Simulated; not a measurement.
`C#C[CH](Cl)[SnH3]` + `O[SiH3]` → `C#CO[SiH3]` + `Cl[CH2][SnH3]`  (substitution at a C–C bond)

Calculated with an electronic-structure code (gas phase, PBE0-D4/def2-TZVP geometries, no zero-point term in ΔE). CBS: MP2 limit from def2 TZ/QZ plus the TZ coupled-cluster correction, frozen cores. Functionals use def2-TZVPP. B3LYP here is the variant with VWN-RPA as its local correlation; programs differ in this. def2 core potentials past Kr. For Sn outer-core shells are correlated without core-valence functions, which leaves a few kJ/mol of doubt a bond.

```
             level  ΔE (kcal/mol)
             B3LYP           14.3
SCS-MP2/def2-TZVPP           18.0
CCSD(T)/def2-TZVPP           17.3
    CCSD/CBS(def2)           17.3
```

(1) What does CCSD(T)/CBS give? (An estimate is asked.)

Largest T1 diagnostic among the species: 0.013.

Results:

(1) The program gave: +17.9 kcal/mol. The listed levels differ from it by -3.6, 0.1, -0.6, -0.6 kcal/mol.

The D4 term adds +1.2 kcal/mol with B3LYP and +0.6 kcal/mol with PBE0; it sums over pairs of atoms, weighted by their polarisabilities, and B3LYP, whose exchange is more repulsive, gets the larger term. In def2-TZVPP, CCSD(T) changes the Hartree–Fock value by +4.1 kcal/mol (the triples alone add +0.6 kcal/mol) and MP2 changes it by +6.2 kcal/mol.

CCSD(T)/CBS has its own doubt, a few kJ/mol and more with outer-core shells, so smaller differences from it don't rank the levels.

Wall times of runs on species here (6 to 10 atoms): PBE0-D4/def2-TZVPP single point (4 runs), 1 to 2.9 s each on 2 to 4 threads; PBE0-D4/def2-TZVP vibrational analysis (3 runs), 22 s to 1.7 min each on 2 threads. The processor was Arm Neoverse V2 (where recorded). Some hosts were shared, and the program was a development build.
